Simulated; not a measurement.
Intended: F₂OS, triplet (typed; the unrestricted solution is spin-contaminated), at a GFN2-xTB geometry (a higher spin typed on purpose: for a closed-shell molecule this is an excited state), MP2/3-21G run with an electronic-structure code.

The program was given this input:
Input:
```yaml
crystal:
  periodic: [false, false, false]
  atoms:
    - {symbol: O, position_ang: [1.21599968, -0.69297283, 0.21713150]}
    - {symbol: S, position_ang: [-0.02029261, 0.01156434, -0.00362349]}
    - {symbol: F, position_ang: [0.34782053, 1.74261021, -0.35541844]}
    - {symbol: F, position_ang: [-1.39263337, -1.14719318, 0.16885442]}
basis:
  gaussian:
    orbitals: 3-21G.json
magnetization: {spin_polarized: true, initial_magnetization: 2}
correlation: {method: mp2}
total_charge: 0.5
```
The basis file holds 3-21G in the JSON format of the Basis Set Exchange.

Output, abridged:

```
Error: invalid value for `total_charge`: a molecule in open space takes a whole number
```

### Question
What went wrong, and how is it mended?

### Answer
The charge isn't a whole number. The program stops before any SCF cycle: `Error: invalid value for 'total_charge': a molecule in open space takes a whole number`. Mend: a whole number.
```diff
 correlation: {method: mp2}
-total_charge: 0.5
```
The mended run converges to -667.96480 Eh.
